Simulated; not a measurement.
Values are calculated unless marked as measured or tabulated.
Exchange energies: the exact (Fock) value of the Kohn-Sham orbitals and density-functional approximations, in hartree. Species: Og [Rn] 5f14 6d10 7s2 7p6; Mg [Ne] 3s2; Mt4+ [Rn] 5f14 6d5; Pd [Kr] 4d10. Code: a radial shooting solver on a logarithmic mesh with Libxc functionals. Model: non-relativistic Kohn-Sham, r2SCAN, spin-polarised, spherical densities, point nucleus; meta-GGA in the generalised Kohn-Sham scheme. Every spin shell is full or empty, so the densities are truly spherical. Functionals are evaluated on that one density, not self-consistently.

functional        Og        Mg      Mt4+        Pd
exact       -645.786  -15.9752  -568.800  -139.033
LDA          -624.92   -14.607   -549.80   -132.12
B88          -645.81   -15.995   -568.88   -139.13
PBE          -643.43   -15.909   -566.73   -138.50
revPBE       -643.81   -15.990   -567.12   -138.71
RPBE         -643.97   -16.019   -567.26   -138.79
PW86         -642.26   -16.100   -565.84   -138.90
SOGGA        -635.56   -15.389   -559.56   -135.83
B86b         -645.31   -16.015   -568.44   -139.10
G96          -648.61   -15.998   -571.32   -139.56
EV93         -641.65   -16.278   -565.34   -138.77
APBE         -646.61   -16.105   -569.63   -139.56
TASK         -635.39   -15.511   -559.59   -135.86

Timing: 4 timed runs behind this took 0.14 to 0.38 s of wall time each, on one thread (processor not recorded).
